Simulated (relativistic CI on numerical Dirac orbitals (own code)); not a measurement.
## Sensitivity of the levels of Am6+ to α

Computed by Dirac-Coulomb-Breit CI, separate exchange-only KLI orbitals for each configuration, derivatives by finite differences, unscaled Slater integrals, QED left out (own radial code, finite nucleus).

Configuration list (outside the closed core [Xe] 4f14 5d10 6p6): 5f³6s², 5f6s²6d², 5f²6s²6d, 5f²6s²7s, 5f²6s²7p, 5f⁵, 5f²6s²7d, 5f⁴6s. Levels of other configurations are missing.

With x = (α/α₀)² − 1 an excitation energy changes as ω = ω₀ + qx; K = 2q/ω₀ is the relative enhancement. Terms are leading LS components, so labels can repeat.

Lowest level 5f³6s² ⁴I°9/2.

| Level | ω₀ (cm⁻¹) | q (cm⁻¹) |
| --- | --- | --- |
| 5f³6s² ⁴I°11/2 | 8172.8 | 7450 |
| 5f³6s² ⁴F°3/2 | 15203.6 | -552.4 |
| 5f³6s² ⁴I°13/2 | 15287.9 | 12190 |
| 5f³6s² ²H°9/2 | 18611.4 | 4821 |
| 5f³6s² ⁴F°5/2 | 20666.8 | 4321 |
| 5f³6s² ⁴I°15/2 | 21526.7 | 15100 |
| 5f³6s² ⁴S°3/2 | 22632.8 | 6231 |
| 5f³6s² ⁴F°7/2 | 23178.1 | 6451 |
| 5f³6s² ⁴G°5/2 | 24105.9 | 2660 |
| 5f³6s² ⁴G°7/2 | 27835.3 | 7381 |
| 5f³6s² ⁴F°9/2 | 29347.4 | 12950 |
| 5f³6s² ²K°13/2 | 30125.5 | 8945 |
| 5f³6s² ²H°11/2 | 30195.4 | 12130 |

At this charge configurations can still be misplaced by up to about 7 % of their energy. Terms inside the open d or f shell come out 10 to 20 % too wide with unscaled integrals. Levels and lines within the n = 5 or 6 shells can be off by up to 10 % or somewhat more, and those that change n by about 2 %, since core polarisation is missing.

Task: Which transition from the lowest level has the largest |K|?

Result: 5f³6s² ⁴I°11/2 at 8172.8 cm⁻¹, K = 1.82.
